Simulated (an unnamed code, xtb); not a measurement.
**Two isomers of C3H9FSi**

Structure a: `CCC[SiH2]F`, a singlet. Structure b: `CC[Si@H](C)F`, a singlet. Both are isolated molecules in the gas phase, relaxed with PBE0-D3(BJ)/def2-SVP; the shapes shown needn't be the lowest conformers.

a (Å):

```xyz
14

C    -0.3216   -3.1069    0.9444
C     0.3790   -1.9151    0.3108
C     0.0684   -1.7506   -1.1775
F     0.4196    1.0752   -1.2140
Si    0.8988   -0.2843   -1.9792
H    -0.0786   -3.1972    2.0142
H    -1.4162   -3.0170    0.8567
H    -0.0280   -4.0489    0.4538
H     1.4703   -2.0129    0.4488
H     0.0944   -0.9916    0.8434
H    -1.0211   -1.6543   -1.3357
H     0.3726   -2.6534   -1.7402
H     0.5133   -0.1554   -3.4143
H     2.3836   -0.3617   -1.8497
```

b (Å):

```xyz
14

C    -0.1773   -1.2843   -2.4565
C    -0.0809   -0.1006   -1.4965
C    -0.9339   -1.7544    1.0002
F    -2.7546   -0.2609   -0.5699
Si   -1.2154   -0.2151   -0.0133
H    -1.2048   -1.4095   -2.8319
H     0.4803   -1.1562   -3.3302
H     0.1100   -2.2295   -1.9691
H    -0.3154    0.8427   -2.0201
H     0.9517    0.0186   -1.1206
H    -1.0986    1.0106    0.8321
H     0.0861   -1.7631    1.4167
H    -1.0610   -2.6607    0.3882
H    -1.6438   -1.8085    1.8395
```

Energies in hartree; the thermal terms are from PBE0-D3(BJ)/def2-SVP harmonic frequencies (ideal gas, rigid rotor, one conformer each, 298.15 K, 1 atm) and include the zero-point energy:

```
                              a           b
E, CCSD(T)/def2-SVP  −507.826406  −507.840342
    E, MP2/def2-SVP  −507.745721  −507.760622
  E, MP2/def2-TZVPP  −508.296004  −508.314619
  zero-point energy     0.114107     0.114083
       H(298 K) − E     0.122300     0.122808
       G(298 K) − E     0.082472     0.082246
```

Q: Correct the CCSD(T) difference for the basis set by the MP2 change, then work out ΔE, ΔE₀, ΔH and ΔG for a → b in kcal/mol (1 Eh = 627.51 kcal/mol) and the equilibrium ratio [b]/[a].

A: 1. Differences b − a: CCSD(T) −0.013936, MP2 in the small set −0.014901, MP2 in the large set −0.018615 Eh.
2. ΔE = −0.013936 + (−0.018615 − (−0.014901)) = −0.017650 Eh = −11.08 kcal/mol.
3. ΔE₀ = ΔE + ΔZPE = −0.017650 + (−0.000024) Eh = −11.09 kcal/mol.
4. ΔH = ΔE + (+0.000508) Eh = −10.76 kcal/mol.
5. ΔG = ΔE + (−0.000226) Eh = −11.22 kcal/mol, so ΔS = (ΔH − ΔG)/T = +6.5 J/(mol K).
6. kT = 0.9442 mEh, so K = [b]/[a] = exp(−ΔG/kT) = exp(+18.93) ≈ 1.7 × 10^8.

Structure b is favoured at this temperature. An error of 1 kcal/mol in ΔG would change K by a factor of 5.4. GFN2-xTB gave ΔE the other sign. Mirror images and further conformers aren't counted.

As drawn, b has 1 C–Si, 1 C–H in place of 1 C–C, 1 Si–H.

Other levels gave ΔE = +7.2 (GFN2-xTB); −11.3 (HF/STO-3G, GFN2-xTB geometries); −11.8 (r2SCAN-D4/def2-SVP, GFN2-xTB geometries); −11.0 (PBE0-D3(BJ)/def2-SVP); −9.4 (HF/def2-SVP); −9.4 (MP2/def2-SVP); −8.7 (CCSD(T)/def2-SVP) kcal/mol. The correlated steps freeze 9 core orbitals. Programs: unnamed code, xtb 6.7.1.

Wall-clock times with 14 atoms in the input: unnamed code (12 runs), 0.2 s to 3.3 min each. They ran on 2 threads of Arm Neoverse V1. The times give a sense of scale. The hosts were shared, so the times are rough. The unnamed code was a development build.
